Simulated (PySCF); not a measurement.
# J couplings in [C5H10Ga]-

Geometry:
| atom | x (Å) | y (Å) | z (Å) |
| --- | --- | --- | --- |
| C1 | 2.642 | -0.774 | -0.087 |
| C2 | 2.254 | 0.493 | 0.121 |
| Ga3 | 0.413 | 1.098 | 0.735 |
| C4 | -0.986 | 0.384 | -0.543 |
| C5 | -1.465 | -1.041 | -0.420 |
| C6 | -2.387 | 0.089 | -0.070 |
| H7 | 1.959 | -1.619 | 0.084 |
| H8 | 3.649 | -1.056 | -0.439 |
| H9 | 3.028 | 1.253 | -0.090 |
| H10 | 0.051 | 0.450 | 2.181 |
| H11 | 0.393 | 2.721 | 0.788 |
| H12 | -0.941 | 0.740 | -1.582 |
| H13 | -1.690 | -1.619 | -1.325 |
| H14 | -1.061 | -1.652 | 0.397 |
| H15 | -2.621 | 0.259 | 0.988 |
| H16 | -3.237 | 0.275 | -0.740 |

Total charge -1.

Method: B3LYP/pcJ-1 (pcSseg-1 on Ga) (without the spin–dipole term)//PBE0-D3(BJ)/def2-SVP, PySCF; isolated molecule, single conformer, non-relativistic. Couplings are averaged over pairs made equivalent by symmetry, fast rotation or ring inversion, so a value needn't be that of the named pair in this geometry, while other rotamers aren't included; one pair stands for each set, and the list holds a selection of those of at least 1.5 Hz over up to four bonds.

Isotopes: $^{13}$C, $^{1}$H.

| pair | bonds | J (Hz) |
| --- | --- | --- |
| C1, C2 | 1 | 59.9 |
| C1, H7 | 1 | ? |
| C1, H8 | 1 | ? |
| C2, H9 | 1 | 128.2 |
| C4, C5 | 1 | ? |
| C4, H12 | 1 | 144.5 |
| C5, C6 | 1 | 15.1 |
| C5, H13 | 1 | 156.6 |
| C5, H14 | 1 | 167.5 |
| C2, C4 | 2 | 6.6 |
| C2, H7 | 2 | 5.9 |
| C2, H8 | 2 | -5.2 |
| C2, H10 | 2 | 11.2 |
| C4, H10 | 2 | 10.1 |
| C4, H13 | 2 | -2.2 |
| C4, H14 | 2 | 2.2 |
| C5, H12 | 2 | ? |
| C5, H16 | 2 | -1.6 |
| H10, H11 | 2 | 10.3 |
| H13, H14 | 2 | ? |
| C2, C5 | 3 | 2.0 |
| C4, H9 | 3 | ? |
| C5, H11 | 3 | ? |
| H7, H9 | 3 | ? |
| H12, H14 | 3 | 8.2 |
| H14, H15 | 3 | 7.7 |

**Question.** Estimate the withheld couplings, with signs.

**Answer.** 
- $^{1}J$(C1,H7) = 163.0 Hz (bond length 1.100 Å, sp2 carbon)
- $^{1}J$(C1,H8) = 150.1 Hz (bond length 1.103 Å, sp2 carbon)
- $^{1}J$(C4,C5) = 10.0 Hz (bond length 1.508 Å)
- $^{2}J$(C5,H12) = -2.5 Hz (angle at C4 113°)
- $^{2}J$(H13,H14) = -1.6 Hz (angle at C5 113°)
- $^{3}J$(C4,H9) = 2.2 Hz (dihedral angle 123°)
- $^{3}J$(C5,H11) = 4.7 Hz (mean over equivalent pairs that range from 2.3 to 7.0 Hz in this conformer)
- $^{3}J$(H7,H9) = 22.6 Hz (dihedral angle 180°)

Relativistic effects of the heavier atoms present are left out.

Timing: the PySCF run behind this (16 atoms in its input) needed 98 s of wall time on one thread (processor not recorded).
